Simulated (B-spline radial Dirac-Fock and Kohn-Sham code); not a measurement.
**X-ray scattering factor of Cs³²⁺**

System: cesium as Cs³²⁺ in the configuration [Ar] 3d5.

Input file task.json (cfg lists n, l and occupation; rrms is the nuclear radius in fm):

```json
{"items": [{
  "Z": 55,
  "q": 32,
  "cfg": [[1, 0, 2], [2, 0, 2], [2, 1, 6], [3, 0, 2], [3, 1, 6], [3, 2, 5]],
  "A": 133,
  "rrms": 4.8041,
  "do": ["scatter"],
  "s": [0.0, 0.06, 0.07, 0.08, 0.1, 0.12, 0.14, 0.17, 0.21, 0.25, 0.31, 0.37, 0.45, 0.54, 0.66, 0.79, 0.96, 1.16, 1.41, 1.7, 2.06, 2.49, 3.01],
  "pz": [0, 0.1, 0.14, 0.2, 0.28, 0.4, 0.57, 0.81, 1.2, 1.6, 2.3, 3.3, 4.6, 6.6, 9.3, 13.0, 19.0, 27.0, 38.0, 53.0, 76.0],
  "hv_scatter": [2000, 8047.8, 17479.3, 20000, 30000, 100000, 500000, 1000000]
}]}
```

Launch: `python xray_run.py task.json out`

Level of theory: configuration-average Dirac-Fock orbitals; a radial finite-basis atomic code. f₀ is the Fourier transform of the spherical electron density, S the Waller-Hartree incoherent function, and s = sin θ/λ. The electron scattering factor follows from the Mott-Bethe formula f_e = 0.023934 Å⁻¹·(Z − f₀)/s².

```
s (Å⁻¹)      f₀       S  f_e (Å)
      0  23.000   0.000        –
   0.06  22.969   0.029  212.955
   0.07  22.957   0.039  156.512
   0.08  22.944   0.051  119.878
    0.1  22.913   0.080   76.797
   0.12  22.875   0.115   53.394
   0.14  22.830   0.156   39.283
   0.17  22.750   0.230   26.708
   0.21  22.621   0.349   17.573
   0.25  22.465   0.491   12.459
   0.31  22.185   0.747    8.173
   0.37  21.852   1.049    5.795
   0.45  21.331   1.516    3.979
   0.54  20.652   2.118    2.819
   0.66  19.622   3.018    1.944
   0.79  18.387   4.075    1.404
   0.96  16.672   5.508    0.995
   1.16  14.644   7.165    0.718
   1.41  12.296   9.063    0.514
    1.7  10.034  10.940    0.372
   2.06   8.007  12.802    0.265
   2.49   6.514  14.498    0.187
   3.01   5.481  16.050    0.131
```

f₀ starts at the number of electrons, 23, and has fallen to half at s ≈ 1.51 Å⁻¹. The sum of ⟨r²⟩ over the electrons is 1.181 bohr². For an ion f_e diverges as s goes to zero, because of the net charge.

Values without a named source are computed, but for edge energies of neutral atoms, which are taken from tables.
